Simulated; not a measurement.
# Worked example: the barrier

An elementary step of CH7AlOS, closed shell (CH₅AlO ([CH3][O][AlH2]) + H₂S → AlH₃S ([AlH2][SH]) + CH₄O ([CH3][OH]) (still joined by a long Al–O bond); bonds formed: O2–H6; dative contacts that become bonds: Al1–S7; bonds broken: H6–S7; bonds weakened to dative contacts: Al1–O2). “Start” is the structure reached by relaxing down from the saddle towards the reactants; PBE0-D4/def2-TZVP structures. The saddle:

| atom | x (Å) | y (Å) | z (Å) |
| --- | --- | --- | --- |
| Al1 | -0.1725 | 1.0423 | 0.8674 |
| O2 | -0.2539 | -0.1648 | -0.4674 |
| C3 | -0.8362 | -1.4459 | -0.4941 |
| H4 | -0.8006 | 2.4563 | 0.5299 |
| H5 | -0.2240 | 0.3659 | 2.3025 |
| H6 | 1.1446 | 0.1132 | -0.5028 |
| S7 | 2.1624 | 1.0327 | 0.1145 |
| H8 | -0.4662 | -1.9966 | -1.3624 |
| H9 | -1.9242 | -1.3675 | -0.5818 |
| H10 | -0.6022 | -2.0180 | 0.4111 |
| H11 | 1.9727 | 1.9824 | -0.8169 |

Computed with an electronic-structure code (basis: def2-TZVPP and def2-QZVPP); correlated methods freeze the cores.

Energies in eV:

| quantity | saddle | start |
| --- | --- | --- |
| Hartree–Fock, triple zeta (X = 3) | -20580.92370 | -20581.62768 |
| Hartree–Fock, quadruple zeta (X = 4) | -20581.58883 | -20582.30060 |
| MP2 correlation, X = 3 | -19.42229 | -18.97461 |
| MP2 correlation, X = 4 | -20.88728 | -20.42340 |
| CCSD(T) correlation, X = 3 | -21.51608 | -21.13947 |

(1) Work out the barrier at the basis limit: extrapolate Hartree–Fock as E(X) = E∞ + A exp(−7.88 √X) and the MP2 correlation as E(X) = E∞ + B X^−2.97 (the exponents that Neese and Valeev fitted for def2-TZVPP and QZVPP), then add CCSD(T) − MP2 in triple zeta.

The T1 diagnostic stays at or below 0.012.

Results:

(1) Each step is linear, so take the differences first (saddle − start): Hartree–Fock 0.70398 (X = 3) and 0.71177 (X = 4); MP2 correlation -0.44768 and -0.46388; CCSD(T) correlation -0.37661.
Two points give E∞ = E(4) + w [E(4) − E(3)], with w = 1/(exp(7.88 (2 − √3)) − 1) = 0.1377 for Hartree–Fock and w = 1/((4/3)^2.97 − 1) = 0.7407 for the correlation.
Hartree–Fock: 0.71177 + 0.1377 × 0.00779 = 0.7128 eV.
MP2 correlation: -0.46388 + 0.7407 × (-0.01620) = -0.4759 eV.
CCSD(T) − MP2: -0.37661 − (-0.44768) = 0.0711 eV.
Sum: 0.7128 + (-0.4759) + 0.0711 = 0.3080 eV, or 7.10 kcal/mol. Plain CCSD(T) in triple zeta gives 0.3274 eV, so the larger basis shifts the result by -0.0194 eV.

Labels in which every atom is bracketed show which atoms are joined, not bond orders.

For scale, one of the runs: CCSD(T)/def2-TZVPP, 244 basis functions (an equivalent command: `dft run in.yaml --threads 4`). The run took 26 s on 4 CPU threads (shared host), with 5 GiB of host memory at its peak.
